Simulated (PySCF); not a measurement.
## (Me2In-mu-NHMe)2: computed shieldings and shifts

(Me2In-mu-NHMe)2, C6H20In2N2, point group C1.

Geometry (Å), atoms numbered from 1 in this order:
```xyz
30

In    0.3153    0.1702    1.6366
C     2.2787    0.7513    2.3486
C    -1.5455   -0.2897    2.6446
N     0.6417   -1.3953    0.0625
C    -0.1721   -2.6023    0.1411
In    0.2504   -0.0099   -1.6604
C     2.1813    0.4781   -2.5186
C    -1.6521   -0.5921   -2.5166
N    -0.1658    1.5314   -0.0835
C    -1.4830    2.1557   -0.0907
H     2.9658    0.8775    1.4976
H     2.6988   -0.0116    3.0212
H     2.2347    1.7022    2.9006
H    -1.4151   -1.1258    3.3477
H    -1.9092    0.5790    3.2135
H    -2.3179   -0.5717    1.9132
H     1.6280   -1.6582    0.0602
H    -1.2406   -2.3365    0.1327
H    -0.0076   -3.2867   -0.7110
H     0.0053   -3.1809    1.0660
H     2.8956    0.7321   -1.7203
H     2.1052    1.3382   -3.2008
H     2.5867   -0.3716   -3.0882
H    -1.5697   -1.5624   -3.0289
H    -2.4115   -0.6853   -1.7254
H    -2.0057    0.1501   -3.2475
H     0.5484    2.2588   -0.1317
H    -1.6736    2.7449   -1.0061
H    -1.6445    2.8270    0.7723
H    -2.2657    1.3829   -0.0419
```

GIAO calculations in PySCF 2.14.0 with density-fitted response routines on the PBE0-D3(BJ)/def2-SVP structure: isolated species, scalar relativity only through the core potential, equivalent atoms averaged; basis pcSseg-1 (def2-TZVP on In).

Problem. Give the isotropic shieldings (ppm) with B3LYP, PBE0.

Solution. 
```tsv
atoms	environment	B3LYP	PBE0
N4/N9	nitrogen bonded to C, 2 In, H	217.3	226.3
C5/C10	carbon bonded to N, 3 H	143.8	149.8
C2/C3/C7/C8	carbon bonded to In, 3 H	193.5	199.0
H18/H19/H20/H28/H29/H30	hydrogen on a carbon bonded to N	28.81	28.73
H17/H27	hydrogen on a nitrogen bonded to C, 2 In	31.42	31.32
H11/H12/H13/H14/H15/H16/H21/H22/H23/H24/H25/H26	hydrogen on a carbon bonded to In	31.59	31.51
HOMO–LUMO gap (eV)	–	6.10	6.61
```

Problem. And the chemical shifts, against references computed in the same way?

Solution. 
| atoms | nucleus, reference | B3LYP | PBE0 |
| --- | --- | --- | --- |
| N4/N9 | 15N, NH3 | 46.2 | 39.4 |
| C5/C10 | 13C, TMS | 35.4 | 34.6 |
| C2/C3/C7/C8 | 13C, TMS | -14.3 | -14.6 |
| H18/H19/H20/H28/H29/H30 | 1H, TMS | 2.57 | 2.53 |
| H17/H27 | 1H, TMS | -0.04 | -0.06 |
| H11/H12/H13/H14/H15/H16/H21/H22/H23/H24/H25/H26 | 1H, TMS | -0.20 | -0.24 |

Problem. Which part of the shielding of N4/N9 depends on the functional?

Solution. Diamagnetic: B3LYP 327, PBE0 327 ppm; paramagnetic: B3LYP -110, PBE0 -100 ppm. The diamagnetic part, set mainly by inner electrons, hardly moves; the paramagnetic part goes with low-lying magnetically allowed excitations and carries the spread.

In is described by an effective core potential, so it has no shielding of its own here; spin–orbit effects on the atoms bonded to it, which can be large, are absent, and the values of these neighbours are rough. Experimental scales use liquid or dissolved standards, which lie at an offset from isolated NH3 (liquid NH3: subtract about 20 ppm).

Wall-clock times with 30 atoms in the input: B3LYP/pcSseg-1 In:def2-TZVP NMR shielding, 62 s; PBE0/pcSseg-1 In:def2-TZVP NMR shielding, 74 s. They ran on 2 threads of Intel Xeon 6975P-C. The times give a sense of scale, and aren't a controlled comparison. The hosts were shared with other jobs.
